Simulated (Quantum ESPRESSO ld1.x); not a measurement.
Results of a calculation; reference values are marked as such.
Problem. These are the eigenvalues of the occupied orbitals of an atom or ion with whole-number occupations (eV). Code: ld1.x of Quantum ESPRESSO 7.5. Model: Dirac Kohn-Sham, PBEsol, spin-unpolarised, spherical densities, point nucleus.

1s1/2: -125501
2s1/2: -23891.5
2p1/2: -23061.1
2p3/2: -18564.7
3s1/2: -6245.17
3p1/2: -5869.19
3p3/2: -4824.23
3d3/2: -4239.27
3d5/2: -4031.34
4s1/2: -1770.05
4p1/2: -1599.43
4p3/2: -1321.99
4d3/2: -1053.55
4d5/2: -1003.07
4f5/2: -649.910
4f7/2: -636.356
5s1/2: -550.803
5p1/2: -482.445
5p3/2: -412.220
5d3/2: -311.155
5d5/2: -300.158
6s1/2: -223.632
6p1/2: -198.738
5f5/2: -185.897

Which element is it, and in what charge state? The configuration may be excited. Open shells, if any, fill j = l - 1/2 first.

Solution. Z = 95, americium, charge +12: Am12+ in [Hg] 5f1 6p2. The list shows which subshells hold electrons but not how many an open one holds; the 1s level, -4612.1 hartree, gives Z - s = 96.0 by -(Z - s)^2/2, which with screening and relativity narrows Z to a few neighbours, and the depths of the outer levels then fix element, charge and occupations together.

Timing: the run behind this took 0.91 s (wall time) on one thread (processor not recorded).
